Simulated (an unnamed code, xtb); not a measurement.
Bond length: GFN2-xTB against PBE0 for 8 species with C–H bonds (Å; each level at its own relaxed geometries; xtb for GFN2-xTB; the unnamed code for the rest; where no basis is named, def2-TZVP; DFT functionals carry a dispersion term only where D3 is named).

```
species                                                   quantity  GFN2-xTB    PBE   PBE0  GFN2-xTB − PBE0
---------------------------------------------------  -------------  --------  -----  -----  ---------------
C2H8F2Si2, C[Si](C)(F)[SiH2]F (Cs), singlet          mean C–H bond     1.087  1.100  1.093           -0.006
C3H5Ga (SMILES [GaH2][CH]1C=C1), singlet             mean C–H bond     1.076  1.089  1.082           -0.006
C2H11NSi2 (SMILES CC(N)([SiH3])[SiH3]), singlet      mean C–H bond     1.091  1.103  1.095           -0.005
silole (SMILES C1=C[SiH2]C=C1), singlet              mean C–H bond     1.080  1.092  1.085           -0.005
CH6F2Si2 (SMILES F[SiH2][C@H](F)[SiH3]), singlet     mean C–H bond     1.096  1.109  1.101           -0.005
C2H9ClSi2 (SMILES C[C@@H]([SiH3])[SiH2]Cl), singlet  mean C–H bond     1.091  1.102  1.095           -0.004
CH6OSi (SMILES CO[SiH3]), singlet                    mean C–H bond     1.093  1.102  1.095           -0.002
[C3H9O2Si]+ (SMILES CO[Si+](C)OC), singlet           mean C–H bond     1.089  1.097  1.090           -0.001
```

Over these rows GFN2-xTB lies above PBE0 in 0 and below it in 8. Mean signed difference -0.004 Å (median -0.005), mean absolute 0.004 Å. Range: -0.006 (C2H8F2Si2, C[Si](C)(F)[SiH2]F (Cs), singlet) to -0.001 ([C3H9O2Si]+, singlet); nearest: [C3H9O2Si]+, singlet.

PBE0 is itself an approximate functional, so these are differences between two approximations. How the rows were picked: each rests on the lowest structure that PBE0 found for a species, here main-group singlets alone whose bonds of this kind lie within 0.06 Å of each other, and only if it has the bonds drawn (isomer and cluster sets apart). 102 such values of this class stand on points that pass the checks (modes over 15 cm⁻¹, clear bonding, no singlet with degenerate open orbitals and, where defined, T1 under 0.022 for singlets or 0.03 for open shells and <S²> within 0.1 of the pure value); species with a large T1 in CCSD(T) are not taken. For 73 of them GFN2-xTB reaches like points (same bonds, angles within 12°, torsions within 30°, angle sums at three-coordinate atoms within 8°) that pass too; the other 29 are left out, so the spread may be understated. These 8, one a species, are a random draw from those not tabulated elsewhere. Differences are taken before rounding.

C3H5Ga (SMILES [GaH2][CH]1C=C1), singlet: The multiplicity was held at 1; other spin states were not compared, and one may lie lower.
